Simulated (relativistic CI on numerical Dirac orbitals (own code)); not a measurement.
## Fl⁸⁶⁺: computed level list

These numbers are calculated, not measured: Dirac-Coulomb-Breit CI, separate exchange-only KLI orbitals for each configuration, a model potential for QED, unscaled Slater integrals (own radial code, finite nucleus).

Configuration list (outside the closed core [Ne] 3s2): 3p⁶3d¹⁰, 3p⁶3d⁹4s, 3p⁶3d⁹4p, 3p⁶3d⁹4d, 3p⁵3d¹⁰4s, 3p⁶3d⁸4s², 3p⁶3d⁹4f, 3p⁶3d⁸4s4p, 3p⁵3d¹⁰4p, 3p⁶3d⁸4s4d, 3p⁶3d⁹5s, 3p⁶3d⁸4p², 3p⁵3d⁹4s², 3p⁵3d¹⁰4d, 3p⁶3d⁹5p, 3p⁶3d⁸4p4d. Levels of other configurations are missing.

```
No.  Configuration  Term  J   E (Ry)    %  Next component (%)  Landé g  Lifetime (s)
  1        3p⁶3d¹⁰    ¹S  0    0.000  100                                           
  2       3p⁶3d⁹4s    ³D  3  297.570  100                        1.305              
  3       3p⁶3d⁹4s    ¹D  2  297.879   59               41 ³D    1.036      8.24e-12
  4       3p⁶3d⁹4p   ³P°  2  312.898   49              35 ³D°    1.261      8.25e-12
  5       3p⁶3d⁹4p   ³F°  3  312.997   45              33 ¹F°    1.081      8.22e-12
  6       3p⁶3d⁹4s    ³D  1  335.521  100                        0.464      8.90e-10
  7       3p⁶3d⁹4s    ³D  2  335.670   59               41 ¹D    1.068      9.44e-12
  8       3p⁶3d⁹4p   ³F°  2  350.741   75              20 ¹D°    0.734      8.26e-12
  9       3p⁶3d⁹4p   ³D°  1  351.343   50              33 ¹P°    0.801      1.04e-14
 10      3p⁵3d¹⁰4s   ³P°  2  386.760   97      2 3p⁶3d⁹4p ¹D°    1.460      1.18e-13
 11      3p⁵3d¹⁰4s   ¹P°  1  387.193   64              32 ³P°    1.131      3.13e-15
 12       3p⁶3d⁹4p   ³F°  4  394.017  100                        1.225      3.01e-14
 13       3p⁶3d⁹4p   ¹D°  2  394.580   46              41 ³P°    1.190      2.60e-14
 14       3p⁶3d⁹4p   ³D°  3  394.736   71              27 ¹F°    1.213      2.96e-14
 15       3p⁶3d⁹4p   ¹P°  1  394.862   58              29 ³P°    1.068      1.24e-14
 16      3p⁵3d¹⁰4p    ³P  1  401.965   48               29 ³S    1.473      1.60e-13
 17      3p⁵3d¹⁰4p    ³D  2  402.367   50               33 ¹D    1.136      9.48e-14
 18       3p⁶3d⁹4d    ³G  4  415.117   50               40 ¹G    1.024      2.66e-14
 19       3p⁶3d⁹4d    ³P  1  415.142   48               33 ³S    1.484      2.18e-14
 20       3p⁶3d⁹4d    ³D  2  415.594   50               26 ³P    1.146      2.39e-14
 21       3p⁶3d⁹4d    ³F  3  415.700   50               23 ¹F    1.059      2.61e-14
 22       3p⁶3d⁹4d    ¹P  1  429.073   56               27 ³S    1.163      4.75e-13
 23       3p⁶3d⁹4d    ³G  5  429.270  100                        1.178      4.47e-13
 24       3p⁶3d⁹4d    ³D  3  429.872   61               36 ¹F    1.176      4.38e-13
 25       3p⁶3d⁹4d    ¹D  2  430.071   48               44 ³P    1.172      3.26e-13
 26       3p⁶3d⁹4d    ³F  4  430.117   80               20 ¹G    1.178      4.30e-13
 27       3p⁶3d⁹4p   ³P°  0  431.647  100                                   3.04e-14
 28       3p⁶3d⁹4p   ³F°  3  432.156   53              40 ¹F°    1.042      3.00e-14
 29       3p⁶3d⁹4p   ³P°  1  432.170   52              41 ³D°    1.032      2.09e-14
 30       3p⁶3d⁹4p   ³D°  2  432.559   53              20 ¹D°    1.042      2.95e-14
 31       3p⁶3d⁹4d    ³P  0  434.085   60               40 ¹S               2.49e-13
 32       3p⁶3d⁹4f   ³P°  0  449.308  100                                   6.89e-13
 33       3p⁶3d⁹4f   ³P°  1  449.856   63              37 ³D°    1.109      5.58e-14
 34       3p⁶3d⁹4f   ³H°  5  450.120   52              43 ¹H°    1.004      6.62e-13
 35       3p⁶3d⁹4f   ³D°  2  450.488   53              29 ³F°    1.028      6.56e-13
 36       3p⁶3d⁹4f   ³F°  3  450.870   53              19 ³G°    1.022      6.50e-13
 37       3p⁶3d⁹4f   ³G°  4  450.952   51              27 ¹G°    1.008      6.43e-13
 38       3p⁶3d⁹4d    ³G  3  452.944   82               16 ¹F    0.774      2.64e-14
 39       3p⁶3d⁹4d    ³D  1  452.974   55               36 ¹P    0.782      2.69e-14
 40       3p⁶3d⁹4d    ³F  2  453.811   67               29 ¹D    0.775      2.57e-14
 41       3p⁶3d⁹4f   ³H°  6  454.623  100                        1.146      1.66e-12
 42       3p⁶3d⁹4f   ¹D°  2  454.894   53              30 ³P°    1.111      1.46e-12
 43       3p⁶3d⁹4f   ³F°  4  455.516   65              32 ¹G°    1.141      1.62e-12
 44       3p⁶3d⁹4f   ³G°  5  455.718   83              16 ¹H°    1.146      1.59e-12
 45       3p⁶3d⁹4f   ³D°  3  455.828   47              45 ¹F°    1.124      1.57e-12
```

Energies count from the lowest computed level; ° marks odd parity; lifetimes are radiative, by E1, M1, E2, M2 decay to levels of this space only; some are left blank where a channel outside the calculation adds to the decay or the decay crosses a small, uncertain gap.

The mean weight of the leading LS term, summed over parents, in these 45 levels is 66 %, and that of the leading jj configuration (from the same eigenvectors) 99 %, so jj coupling describes them better and the LS labels are nominal.

At this charge energies of transitions that change n are usually good to better than 1 %, and those within a shell (Δn = 0) to a few per cent.

LS names give the leading component of a level, which can be under half, so a name can repeat, a term be missing and a line seem to break the LS rules.

Time and hardware: the run behind this needed 1.2 s on one thread (processor not recorded).
